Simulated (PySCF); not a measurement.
C2H3F3O. Atoms are numbered in the order given.

```xyz
9

O     -1.9796    -0.0210     0.2825
C     -0.8161     0.7336     0.4460
C      0.4186    -0.0119    -0.0343
F      0.2701    -0.3692    -1.3294
F      1.5090     0.7653     0.0542
F      0.6467    -1.1289     0.6640
H     -2.0857    -0.2112    -0.6600
H     -0.6892     0.9417     1.5188
H     -0.8345     1.7033    -0.0890
```
Charge 0, spin multiplicity 1.

The structure is a stationary point at B3LYP-D3(BJ)/def2-SVP. The values are those of a single conformer.

Computed with ωB97X/def2-TZVP (PySCF).

ESP charges are fitted to the potential on shells at 1.4 to 2.0 van der Waals radii. Atomic charges (e):

| atom | ESP fit | meta-Löwdin | IAO | Mulliken |
|---|---|---|---|---|
| O1 | -0.53 | -0.52 | -0.54 | -0.45 |
| C2 | -0.07 | -0.02 | -0.08 | -0.06 |
| C3 | 0.38 | 0.78 | 0.82 | 0.45 |
| F4 | -0.15 | -0.29 | -0.30 | -0.19 |
| F5 | -0.17 | -0.28 | -0.29 | -0.17 |
| F6 | -0.14 | -0.27 | -0.28 | -0.16 |
| H7 | 0.41 | 0.34 | 0.36 | 0.32 |
| H8 | 0.17 | 0.14 | 0.17 | 0.13 |
| H9 | 0.11 | 0.11 | 0.14 | 0.12 |

Question: Give the Mayer and Wiberg (Löwdin basis) orders of the bonds. (Estimate from the structure and the level; the computed values follow.)

Answer: 
| bond | Mayer | Wiberg |
|---|---|---|
| O1–C2 | 1.02 | 1.64 |
| C2–C3 | 0.98 | 1.17 |
| C3–F4 | 1.09 | 1.72 |
| C3–F5 | 1.13 | 1.76 |
| C3–F6 | 1.14 | 1.78 |
| O1–H7 | 0.88 | 1.01 |
| C2–H8 | 0.95 | 0.86 |
| C2–H9 | 0.95 | 0.87 |
